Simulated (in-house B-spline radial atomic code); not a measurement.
Atomic self-consistent-field run: Ac V (Ac4+). Computed with a radial B-spline atomic code at the basis-set limit: scalar-relativistic (X2C) CAM-B3LYP, spin-polarised, spherical fractional occupations, Fermi nucleus of rms radius 5.66974 fm.

Command:
```bash
python run_scf.py task.json out
```
Settings (nuclear radius in fm, mass in u):
```
Z                89
configuration    [Xe] 4f14 5d10 6s2 6p5
hamiltonian      x2c
method           camb3lyp
spin_polarised   True
nucleus          fermi
rms_radius       5.66974
atomic_mass      227.02775
speed_of_light   137.035999084
```

Output (hartree, bohr):
```
 radial grid: 73 intervals, B-splines of order 8, outer radius 40.8511 bohr

 iter        energy (Eh)    residual
    1      -25706.026553    1.23e+00
    2      -25709.668157    1.47e-01
    3      -25710.092720    4.43e-02
    4      -25710.131749    1.65e-02
    5      -25710.136202    5.00e-03
    6      -25710.136743    6.87e-04
    7      -25710.136749    1.74e-04
    8      -25710.136750    1.06e-05
    9      -25710.136750    3.87e-07

 total energy                    -25710.13675
 kinetic                           30972.6295
 electron-nucleus                 -65806.9737
 Hartree                            9581.2695
 exact exchange                      -92.3628
 exchange-correlation               -364.6992

 orbital      occ     eigenvalue          <r>       <r^2>       <1/r>       r_max
 1s up      1.000     -3923.2124    0.0134092 0.000258352     132.413    0.007555
 1s down    1.000     -3923.2105    0.0134091 0.000258352     132.413    0.007555
 2s up      1.000      -726.4218    0.0592123  0.00422588     31.5328     0.05058
 2s down    1.000      -726.4209    0.0592123  0.00422588     31.5327     0.05058
 2p up      3.000      -614.8163    0.0548265  0.00369977     23.6971      0.0422
 2p down    3.000      -614.8148    0.0548265  0.00369978     23.6971      0.0422
 3s up      1.000      -182.8000     0.154582   0.0275022     11.1801      0.1437
 3s down    1.000      -182.7988     0.154582   0.0275022     11.1801      0.1437
 3p up      3.000      -151.2899     0.157607   0.0289391     9.13599      0.1449
 3p down    3.000      -151.2883     0.157607   0.0289392     9.13595      0.1449
 3d up      5.000      -120.5564     0.144153    0.024308     8.31076      0.1186
 3d down    5.000      -120.5553     0.144153    0.024308     8.31076      0.1186
 4s up      1.000       -46.7699     0.337656     0.12883     4.68673       0.321
 4s down    1.000       -46.7676     0.337657     0.12883     4.68666       0.321
 4p up      3.000       -36.3604     0.360927    0.148114     3.95939      0.3401
 4p down    3.000       -36.3579     0.360927    0.148113     3.95933      0.3401
 4d up      5.000       -24.8215     0.377233    0.163951     3.51921       0.345
 4d down    5.000       -24.8195     0.377221    0.163939     3.51931       0.345
 5s up      1.000       -11.2152     0.715634    0.572521     2.01378      0.6755
 5s down    1.000       -11.2092     0.715704     0.57261     2.01344      0.6756
 5p up      3.000        -8.0280     0.802368    0.722742     1.69787      0.7467
 5p down    3.000        -8.0221     0.802342    0.722595     1.69762      0.7469
 4f up      7.000       -12.6527     0.378841    0.168825     3.15249      0.3023
 4f down    7.000       -12.6507      0.37882    0.168804     3.15263      0.3023
 5d up      5.000        -4.3944     0.959754     1.04686     1.37468      0.8573
 5d down    5.000        -4.3868     0.957888     1.04226     1.37697      0.8571
 6s up      1.000        -2.8923      1.57961     2.77813    0.843686       1.459
 6s down    1.000        -2.8451      1.57529     2.76471    0.847692       1.455
 6p up      3.000        -2.0621      1.86615     3.88421    0.692575       1.706
 6p down    2.000        -1.9584      1.87713     3.93486    0.688783       1.709
```

Cost of the run: 3.2 s on 1 thread of Arm Neoverse V2, with other jobs on the host.

Caution: exact exchange at fractional occupations of open shells leaves self-interaction of up to several eV.

One-electron X2C: radii and densities carry no picture-change correction, so inner-shell <1/r> comes out high (for 1s by about 2 % at Z = 33, 5 % at 54, 10 % at 75, 30 % at 118) and <r> low.
